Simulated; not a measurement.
Species: Fm94+. Configuration: [He] 2s2 2p2.

Method: non-relativistic Kohn-Sham, PBE, spin-polarised, spherical densities, point nucleus; open shells are filled with parallel spins first (spin-orbit coupling, left out, can overturn this in heavy ions); relativity is left out, which matters for an element this heavy; computed with a radial shooting solver on a logarithmic mesh with Libxc functionals.

Energy parts (hartree):
| part | energy |
|---|---|
| total | -14675.9976 |
| kinetic | 14675.8095 |
| electron-nucleus | -29672.7160 |
| Hartree | 429.5844 |
| exchange-correlation | -108.6755 |

Orbitals (lengths in bohr, moments of r in powers of bohr; r(90%) holds 90 % of the orbital's charge):
| orbital | occ. | eigenvalue (hartree) | r(90%) |
|---|---|---|---|
| 1s up | 1 | -4828.780 | 0.0268 |
| 1s down | 1 | -4826.886 | 0.0268 |
| 2s up | 1 | -1161.773 | 0.0933 |
| 2s down | 1 | -1158.620 | 0.0934 |
| 2p up | 2 | -1150.619 | 0.0823 |
| 2p down | 0 | -1146.685 | 0.0824 |

The highest occupied level is 2p up at -31310 eV. Summed over all electrons, <r^2> = 0.01573 bohr^2, which gives a Langevin (diamagnetic) susceptibility term of -0.0125 x 10^-6 cm^3/mol.

Cost: the run behind this needed 0.04 s of wall time on one thread (processor not recorded).
